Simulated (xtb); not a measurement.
xtb input (GFN1-xTB):

```bash
xtb mol.xyz --gfn 1 --sp --chrg 1 --uhf 1
```
mol.xyz:
```
3

Al    -0.00000000    -0.00000000    -0.53575021
O     -0.00000000    -0.00000000    -2.24291911
Cl     0.00000000     0.00000000     1.46518269
```

Output:

```
           -------------------------------------------------
          |                Calculation Setup                |
           -------------------------------------------------

           -------------------------------------------------
          |                 G F N 1 - x T B                 |
           -------------------------------------------------

        Reference                      10.1021/acs.jctc.7b00118
      * Hamiltonian:
        H0-scaling (s, p, d)           1.850000    2.250000    2.000000
        zeta-weighting                 0.000000
      * Dispersion:
        s8                             2.400000
        a1                             0.630000
        a2                             5.000000
        s9                             0.000000
      * Repulsion:
        kExp                           1.500000
        rExp                           1.000000
      * Coulomb:
        alpha                          2.000000
        third order                    atomic
        anisotropic                    false
      * Halogen bond correction:
        rad-scale                      1.300000
        damping                        0.440000

          ...................................................
          :                      SETUP                      :
          :.................................................:
          :  # basis functions                  24          :
          :  # atomic orbitals                  22          :
          :  # shells                            8          :
          :  # electrons                        15          :
          :  # halogen bonds                     1          :
          :  max. iterations                   250          :
          :  Hamiltonian                  GFN1-xTB          :
          :  restarted?                      false          :
          :  GBSA solvation                  false          :
          :  PC potential                    false          :
          :  electronic temp.          300.0000000     K    :
          :  accuracy                    1.0000000          :
          :  -> integral cutoff          0.2500000E+02      :
          :  -> integral neglect         0.1000000E-07      :
          :  -> SCF convergence          0.1000000E-05 Eh   :
          :  -> wf. convergence          0.2000000E-04 e    :
          :  Broyden damping             0.4000000          :
          :  net charge                          1          :
          :  unpaired electrons                  1          :
          ...................................................

 iter      E             dE          RMSdq      gap      omega  full diag
   1     -9.1452048 -0.914520E+01  0.121E+01    3.28       0.0  T
   2     -9.0664997  0.787051E-01  0.114E+01    2.60       1.0  T
   3     -9.5561588 -0.489659E+00  0.641E+00    5.00       1.0  T
   4     -9.7010307 -0.144872E+00  0.317E+00    4.93       1.0  T
   5     -9.0017954  0.699235E+00  0.127E+01    3.09       1.0  T
   6     -9.5037530 -0.501958E+00  0.656E+00    4.22       1.0  T
   7     -9.5785550 -0.748020E-01  0.512E+00    4.50       1.0  T
   8     -9.5433330  0.352220E-01  0.587E+00    4.31       1.0  T
   9     -9.7137724 -0.170439E+00  0.525E-01    4.67       1.0  T
  10     -9.7148927 -0.112030E-02  0.141E-01    4.66       1.0  T
  11     -9.7126000  0.229269E-02  0.660E-01    4.66       1.0  T
  12     -9.7132469 -0.646876E-03  0.562E-01    4.66       1.0  T
  13     -9.7078539  0.539297E-02  0.118E+00    4.64       1.0  T
  14     -9.7147339 -0.687995E-02  0.203E-01    4.65       1.0  T
  15     -9.7110360  0.369792E-02  0.860E-01    4.65       1.0  T
  16     -9.7126795 -0.164357E-02  0.663E-01    4.64       1.0  T
  17     -9.7146612 -0.198162E-02  0.237E-01    4.65       1.0  T
  18     -9.7149260 -0.264784E-03  0.710E-02    4.65       1.0  T
  19     -9.7149423 -0.163754E-04  0.437E-02    4.65       1.3  T
  20     -9.7149513 -0.900470E-05  0.135E-02    4.65       4.3  T
  21     -9.7149523 -0.943479E-06  0.742E-04    4.65      77.8  T
  22     -9.7149523 -0.151574E-08  0.517E-04    4.65     111.6  T
  23     -9.7149523 -0.410617E-09  0.445E-04    4.65     129.8  T
  24     -9.7149523 -0.966031E-09  0.105E-04    4.65     550.2  T
  25     -9.7149523 -0.581437E-10  0.383E-06    4.65   15061.0  T

   *** convergence criteria satisfied after 25 iterations ***

         #    Occupation            Energy/Eh            Energy/eV
      -------------------------------------------------------------
         1        2.0000           -1.2480412             -33.9609
         2        2.0000           -0.9757532             -26.5516
         3        2.0000           -0.8101266             -22.0447
         4        1.9986           -0.7610929             -20.7104
         5        1.9986           -0.7610929             -20.7104
         6        1.8436           -0.7564298             -20.5835
         7        1.5795           -0.7551333             -20.5482
         8        1.5795           -0.7551333             -20.5482 (HOMO)
         9                         -0.5842577             -15.8985 (LUMO)
        10                         -0.3929870             -10.6937
        11                         -0.3929870             -10.6937
        12                         -0.3794136             -10.3244
        13                         -0.3794136             -10.3244
       ...                                ...                  ...
        22                          0.6286760              17.1071
      -------------------------------------------------------------
                  HL-Gap            0.1708756 Eh            4.6498 eV
             Fermi-level           -0.7122620 Eh          -19.3816 eV

 SCC (total)                   0 d,  0 h,  0 min,  0.007 sec
 SCC setup                      ...        0 min,  0.000 sec (  2.076%)
 Dispersion                     ...        0 min,  0.000 sec (  0.848%)
 classical contributions        ...        0 min,  0.000 sec (  0.473%)
 integral evaluation            ...        0 min,  0.001 sec ( 19.754%)
 iterations                     ...        0 min,  0.003 sec ( 51.577%)
 molecular gradient             ...        0 min,  0.002 sec ( 22.936%)
 printout                       ...        0 min,  0.000 sec (  2.069%)

         :::::::::::::::::::::::::::::::::::::::::::::::::::::
         ::                     SUMMARY                     ::
         :::::::::::::::::::::::::::::::::::::::::::::::::::::
         :: total energy              -9.689553263014 Eh    ::
         :: gradient norm              0.091098408359 Eh/a0 ::
         :: HOMO-LUMO gap              4.649762789019 eV    ::
         ::.................................................::
         :: SCC energy                -9.714952278206 Eh    ::
         :: -> electrostatic           0.160347758921 Eh    ::
         :: repulsion energy           0.026087511609 Eh    ::
         :: dispersion energy         -0.000688496417 Eh    ::
         :: halogen bond corr.         0.000000000000 Eh    ::
         :: add. restraining           0.000000000000 Eh    ::
         :: total charge               1.000000000014 e     ::
         :::::::::::::::::::::::::::::::::::::::::::::::::::::

           -------------------------------------------------
          |                Property Printout                |
           -------------------------------------------------

    * Orbital Energies and Occupations

         #    Occupation            Energy/Eh            Energy/eV
      -------------------------------------------------------------
         1        2.0000           -1.2480412             -33.9609
         2        2.0000           -0.9757532             -26.5516
         3        2.0000           -0.8101266             -22.0447
Note: The following floating-point exceptions are signalling: IEEE_UNDERFLOW_FLAG IEEE_DENORMAL
normal termination of xtb
         4        1.9986           -0.7610929             -20.7104
         5        1.9986           -0.7610929             -20.7104
         6        1.8436           -0.7564298             -20.5835
         7        1.5795           -0.7551333             -20.5482
         8        1.5795           -0.7551333             -20.5482 (HOMO)
         9                         -0.5842577             -15.8985 (LUMO)
        10                         -0.3929870             -10.6937
        11                         -0.3929870             -10.6937
        12                         -0.3794136             -10.3244
        13                         -0.3794136             -10.3244
        14                         -0.3596146              -9.7856
        15                         -0.3449741              -9.3872
        16                         -0.3449741              -9.3872
        17                         -0.2948104              -8.0222
        18                         -0.2948104              -8.0222
        19                         -0.2028654              -5.5202
       ...                                ...                  ...
        22                          0.6286760              17.1071
      -------------------------------------------------------------
                  HL-Gap            0.1708756 Eh            4.6498 eV
             Fermi-level           -0.7122620 Eh          -19.3816 eV

  Mulliken/CM5 charges         n(s)   n(p)   n(d)
     1Al    0.82287  0.78358   0.941  0.814  0.423
     2O    -0.27333 -0.28520   1.744  4.529  0.000
     3Cl    0.45046  0.50162   1.890  4.664 -0.004

Wiberg/Mayer (AO) data.
largest (>0.10) Wiberg bond orders for each atom

 ---------------------------------------------------------------------------
     #   Z sym  total        # sym  WBO       # sym  WBO       # sym  WBO
 ---------------------------------------------------------------------------
     1  13 Al   3.023 --     2 O    1.611     3 Cl   1.411
     2   8 O    1.854 --     1 Al   1.611     3 Cl   0.243
     3  17 Cl   1.654 --     1 Al   1.411     2 O    0.243
 ---------------------------------------------------------------------------

Topologies differ in total number of bonds
Writing topology from bond orders to xtbtopo.mol

 dipole moment from electron density (au)
     X       Y       Z
   0.0000  -0.0000   1.7734  total (Debye):    4.508

           -------------------------------------------------
          | TOTAL ENERGY               -9.689553263014 Eh   |
          | GRADIENT NORM               0.091098408359 Eh/α |
          | HOMO-LUMO GAP               4.649762789019 eV   |
           -------------------------------------------------

------------------------------------------------------------------------
------------------------------------------------------------------------
 total:
 SCF:
```
